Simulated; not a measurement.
Reactions of H10N2Si3, SMILES `N[Si](N)([SiH3])[SiH3]`.

Calculated with an electronic-structure code (gas phase, PBE0-D4/def2-TZVP geometries, no zero-point term in ΔE). CBS: MP2 limit from def2 TZ/QZ plus the TZ coupled-cluster correction, frozen cores. This one scheme is used for every species. For Ge outer-core shells are correlated without core-valence functions, which leaves a few kJ/mol of doubt a bond. Scalar relativity is left out up to krypton. Each species was taken in one conformer, which may not be the lowest.

(1) Order these by ΔE at CCSD(T)/CBS, lowest first. (An estimate is asked.)
A. `N[Si](N)([SiH3])[SiH3]` + H–F → `N[Si](N)(F)[SiH3]` + SiH₄
B. `N[Si](N)([SiH3])[SiH3]` + `[NH2][AlH][OH]` → `N[SiH]([SiH3])[SiH3]` + `[NH2][Al]([NH2])[OH]`
C. `N[Si](N)([SiH3])[SiH3]` + `CS[SiH](O)O` → `O[SiH](O)S[SiH3]` + `C[Si](N)(N)[SiH3]`
D. `N[Si](N)([SiH3])[SiH3]` + `N[SiH](F)[SiH2]F` → `N[Si](N)(F)[SiH3]` + `N[SiH](F)[SiH2][SiH3]`
E. `N[Si](N)([SiH3])[SiH3]` + `[OH][GeH]` → `[SiH3][O][GeH]` + `N[SiH](N)[SiH3]`
F. `N[Si](N)([SiH3])[SiH3]` + `[AlH2][B]([SiH3])[SiH3]` → `N[Si](N)([AlH2])[SiH3]` + `[SiH3]B([SiH3])[SiH3]`
G. `N[Si](N)([SiH3])[SiH3]` + `[OH][GeH2][F]` → `[OH][GeH]([F])[SiH3]` + `N[SiH](N)[SiH3]`

Largest T1 diagnostic: 0.016, for `[OH][GeH]`.

Results:

(1) A (-167.1 kJ/mol), C (-126.1 kJ/mol), E (-95.3 kJ/mol), D (-59.3 kJ/mol), B (-28.5 kJ/mol), G (-17.4 kJ/mol), F (+11.4 kJ/mol).

Wall times of runs on species here (2 to 15 atoms): PBE0-D4/def2-TZVP relaxation (20 runs), 0.76 s to 2.1 min each on 2 to 4 threads, plus one NVIDIA H100 GPU for 2 of the runs; PBE0-D4/def2-TZVP vibrational analysis (13 runs), 1.2 s to 2.9 min each on 2 to 4 threads. They ran on various AMD EPYC, Arm Neoverse and Intel Xeon processors (where recorded). Some hosts and some GPUs were shared, so the times are rough. The program was a development build.
